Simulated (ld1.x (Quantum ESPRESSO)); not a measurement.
Before and after: TM semilocal potential for polonium

Po (Z = 84), norm-conserving Troullier–Martins (semilocal form), made with ld1.x (Quantum ESPRESSO) 7.5 (PBEsol, non-relativistic). Core [Xe] 4f14, reference 5d10 6s2 6p3 (charge +1). Waves: 6s (bound): rc 1.75 bohr; 6p (bound): rc 2.45 bohr; 5d (bound): rc 1.10 bohr. Local part: the d channel. Core correction: none.

Change: core correction a·sin(br)/r model core inside 0.96 bohr.

Cutoffs: the cutoffs (Ry, on a coarse ladder) from which the occupation-weighted sum of valence levels, in a spherical-Bessel basis at the reference potential, stays within 10 and 1 mRy of its value at 400 Ry; they do not see the model core or the augmentation charge, which bear on the density cutoff. Errors are all-electron minus pseudo energies relative to the spin-unpolarised reference configuration.

Question: How do hardness, ghosts and transferability respond?

Answer: The potential gets neither clearly harder nor softer (100 Ry and 160 Ry → 100 Ry and 160 Ry); of the 7 tests that both files solve, the error grows in 4 and shrinks in 0 by more than 15 % and 0.3 meV (median size 3.2 → 3.6 meV); neither file shows a bound ghost. A semilocal file is local in each channel, so a ghost entry of none says nothing of the separable form that plane-wave codes build from it. A model core, the more so a compact one, raises the density cutoff, which this test does not measure.

```tsv
quantity	base	changed
cutoff, loose	100 Ry	100 Ry
cutoff, tight	160 Ry	160 Ry
bound ghosts	none	none
error for 5d10 6s2 6p4, meV [ΔE -9.33 eV]	+1.9	+2.3
error for 5d10 6s2 6p2, meV [ΔE 16.97 eV]	+3.2	+3.6
error for 5d10 6s2 6p1, meV [ΔE 42.23 eV]	+14	+14
error for 5d10 6s0 6p6, meV [ΔE 5.84 eV]	-15	-17
error for 5d10 6s1 6p4, meV [ΔE 8.00 eV]	-2.0	-2.8
error for 5d10 6s2 6p4.3, meV [ΔE -10.77 eV]	+2.9	+3.5
error for 5d9 6s2 6p5, meV [ΔE 24.45 eV]	-235	-283
s: phases at 2.65 bohr within 0.05 rad from the reference energy up to (Ry; the scan ends near 5)	1.1	1.1
p: phases at 2.65 bohr within 0.05 rad from the reference energy up to (Ry; the scan ends near 5)	2.6	2.6
d: phases at 2.65 bohr within 0.05 rad from the reference energy up to (Ry; the scan ends near 5)	to the end of the scan	to the end of the scan
```

Time and hardware: of two timed runs behind this, the shorter needed 0.96 s of wall time and the longer 2.5 s, on one thread (processor not recorded).
